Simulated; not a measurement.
## Reading a saddle point

A first-order saddle point of CH₆BNO, singlet, PBE0-D4/def2-TZVP, with one imaginary mode of 1579i cm⁻¹:

```
10
angstrom
B -1.0306 0.9637 0.2031
N 0.3757 0.3619 -0.1335
C 0.6347 -1.0531 0.1156
O -1.4677 1.2655 -0.9856
H -0.2710 0.7466 -1.1537
H -1.4845 1.0560 1.3060
H 1.1653 0.9400 0.1331
H 0.7516 -1.2634 1.1819
H 1.5342 -1.3797 -0.4088
H -0.2076 -1.6375 -0.2581
```

Computed with an electronic-structure code (basis: def2-TZVPP and def2-QZVPP); correlated methods freeze the cores. Extrapolation: Hartree–Fock as exp(−7.88 √X), correlation as X^−2.97.

(1) Which contacts change along the imaginary mode, and what lies on either side? (A judgement: the text doesn't fix the answer.)

(2) Which side is lower, and how far does the saddle lie above each? (Judge from chemistry; the value comes from the calculation.)

The T1 diagnostic stays at or below 0.016.

Results:

(1) By the calculation: The step is CH₆BNO ([CH3][NH][BH][OH]) → CH₅N ([CH3][NH2]) + BHO ([BH][O]) (still joined by a long B–N bond), with the molecules in contact on both sides. Shortening one way: N2–H5; lengthening the same way: B1–N2, O4–H5.
| pair | one side (Å) | saddle (Å) | other side (Å) |
| --- | --- | --- | --- |
| N2–H5 | 2.57 | 1.27 | 1.02 |
| B1–N2 | 1.40 | 1.57 | 1.69 |
| O4–H5 | 0.96 | 1.32 | 2.43 |

(2) The calculation gives: The side with B1–N2, O4–H5 short is lower by 117.4 kJ/mol; the saddle lies 198.7 kJ/mol above it and 81.3 kJ/mol above the other (CCSD(T) at an estimated basis limit (MP2 extrapolated from triple and quadruple zeta, plus CCSD(T) − MP2 in triple zeta); electronic energies).

Labels in which every atom is bracketed show which atoms are joined, not bond orders.

For scale, one of the runs: CCSD(T)/def2-TZVPP, 208 basis functions, launched by `dft run in.yaml --threads 4 --pin off --events-out ev --progress --plain --max-ram 9574MiB`. Time: 43 s of wall clock on 4 CPU threads of an Arm Neoverse V2; the host was shared. Peak host memory: 3 GiB.
